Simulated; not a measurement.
# Molecular dynamics, step by step

C3H6LiO (charge +1), closed shell, revPBE-D4/STO-3G. Settings (timestep in fs, temperature in K; T counts 27 degrees of freedom):

```yaml
hamiltonian: {xc: {name: revPBE}, dispersion: d4}
md: {n_steps: 80, timestep: 1.0, temperature: 1500, ensemble: nve, seed: 191, initial_velocities: maxwell_boltzmann}
```

Start:

```tsv
atom	x (Å)	y (Å)	z (Å)
Li1	-0.2891	-0.2947	-3.1492
C2	0.5131	-0.1290	1.5026
C3	-0.4962	0.3273	0.5033
C4	-0.1723	0.0309	-0.9832
O5	-1.5197	0.8861	0.7597
H6	0.7884	-1.1737	1.3333
H7	1.4265	0.4652	1.3964
H8	0.1184	-0.0034	2.5084
H9	-0.4024	-1.0348	-1.1373
H10	-0.8510	0.6991	-1.5334
H11	0.8844	0.2269	-1.2004
```

| step | time (fs) | potential energy less the start (meV) | kinetic energy (meV) | T (K) |
| --- | --- | --- | --- | --- |
| 0 | 0.00 | 0.0 | 1745.0 | 1500 |
| 5 | 5.00 | 525.5 | 1233.9 | 1061 |
| 10 | 10.00 | 306.6 | 1444.3 | 1241 |
| 15 | 15.00 | 485.1 | 1272.4 | 1094 |
| 20 | 20.00 | 613.1 | 1139.5 | 980 |
| 25 | 25.00 | 1062.3 | 698.4 | 600 |
| 30 | 30.00 | 461.9 | 1293.1 | 1112 |
| 35 | 35.00 | 221.1 | 1538.0 | 1322 |
| 40 | 40.00 | 548.1 | 1210.4 | 1040 |
| 45 | 45.00 | 915.6 | 848.8 | 730 |
| 50 | 50.00 | 644.4 | 1114.8 | 958 |
| 55 | 55.00 | 623.2 | 1139.1 | 979 |
| 60 | 60.00 | 871.8 | 889.0 | 764 |
| 65 | 65.00 | 1035.8 | 727.8 | 626 |
| 70 | 70.00 | 958.8 | 801.0 | 689 |
| 75 | 75.00 | 718.3 | 1041.4 | 895 |
| 80 | 80.00 | 817.0 | 943.7 | 811 |

Step 5, positions (Å) and forces (eV/Å):

| atom | x | y | z | Fx | Fy | Fz |
| --- | --- | --- | --- | --- | --- | --- |
| Li1 | -0.356 | -0.381 | -3.166 | 0.016 | 0.148 | -0.106 |
| C2 | 0.533 | -0.139 | 1.528 | 2.471 | -2.260 | 0.153 |
| C3 | -0.471 | 0.347 | 0.574 | 0.288 | 0.605 | -2.514 |
| C4 | -0.124 | 0.081 | -0.993 | 0.558 | 0.514 | -1.164 |
| O5 | -1.575 | 0.882 | 0.717 | -1.903 | 0.903 | 1.327 |
| H6 | 0.797 | -1.154 | 1.032 | -1.031 | 0.202 | 1.818 |
| H7 | 1.623 | 0.224 | 1.435 | -1.636 | 1.030 | 0.639 |
| H8 | 0.003 | -0.096 | 2.531 | 1.396 | -0.622 | -0.349 |
| H9 | -0.370 | -1.014 | -1.252 | -0.198 | 0.694 | 0.461 |
| H10 | -0.844 | 0.900 | -1.409 | 1.033 | -1.268 | -0.372 |
| H11 | 0.986 | 0.272 | -1.209 | -0.995 | 0.053 | 0.105 |

Step 35, positions (Å) and forces (eV/Å):

| atom | x | y | z | Fx | Fy | Fz |
| --- | --- | --- | --- | --- | --- | --- |
| Li1 | -0.724 | -0.816 | -3.327 | -0.107 | 0.080 | -0.528 |
| C2 | 0.517 | -0.267 | 1.536 | 0.156 | -0.619 | 1.353 |
| C3 | -0.480 | 0.402 | 0.534 | -0.195 | 0.464 | -0.084 |
| C4 | 0.159 | 0.412 | -0.958 | 0.976 | 2.350 | 0.501 |
| O5 | -1.659 | 0.831 | 0.745 | 0.937 | -0.359 | -0.072 |
| H6 | 0.642 | -1.382 | 1.249 | 1.016 | 1.792 | -0.372 |
| H7 | 1.432 | 0.424 | 1.779 | -1.119 | -1.714 | -1.113 |
| H8 | 0.035 | -0.429 | 2.519 | -0.528 | 0.665 | 0.247 |
| H9 | -0.145 | -0.589 | -1.276 | 0.128 | -1.279 | -0.266 |
| H10 | -0.254 | 1.264 | -1.587 | -0.200 | -0.695 | 0.404 |
| H11 | 1.289 | 0.568 | -0.925 | -1.062 | -0.685 | -0.070 |

Step 70, positions (Å) and forces (eV/Å):

| atom | x | y | z | Fx | Fy | Fz |
| --- | --- | --- | --- | --- | --- | --- |
| Li1 | -1.121 | -1.144 | -3.655 | 0.162 | 0.215 | 0.269 |
| C2 | 0.445 | -0.356 | 1.762 | -3.849 | 0.457 | -1.502 |
| C3 | -0.414 | 0.348 | 0.553 | -1.940 | 2.854 | -0.862 |
| C4 | 0.378 | 0.716 | -0.965 | -2.513 | -3.209 | 1.043 |
| O5 | -1.673 | 0.810 | 0.694 | 4.591 | -2.076 | -0.477 |
| H6 | 0.837 | -1.278 | 1.344 | -0.137 | -1.370 | -0.074 |
| H7 | 1.323 | 0.182 | 2.047 | 0.996 | 1.584 | 0.655 |
| H8 | -0.369 | -0.462 | 2.560 | 1.556 | -0.297 | -0.447 |
| H9 | 0.457 | -0.321 | -1.493 | -0.247 | 0.877 | 0.506 |
| H10 | -0.240 | 1.382 | -1.616 | 0.076 | 0.143 | 0.538 |
| H11 | 1.396 | 1.041 | -0.847 | 1.305 | 0.822 | 0.352 |

Last step (80):

Li1  (-1.192, -1.173, -3.674)
C2  (0.371, -0.333, 1.720)
C3  (-0.374, 0.467, 0.566)
C4  (0.344, 0.678, -0.840)
O5  (-1.559, 0.738, 0.609)
H6  (0.622, -1.252, 1.206)
H7  (1.197, 0.241, 2.085)
H8  (-0.192, -0.709, 2.651)
H9  (0.414, -0.259, -1.488)
H10  (-0.415, 1.373, -1.270)
H11  (1.244, 1.234, -0.851)
(Å)

The run took 45 s on 4 CPU threads of an Arm Neoverse V1 (shared host), with 0.61 GiB of host memory at its peak.
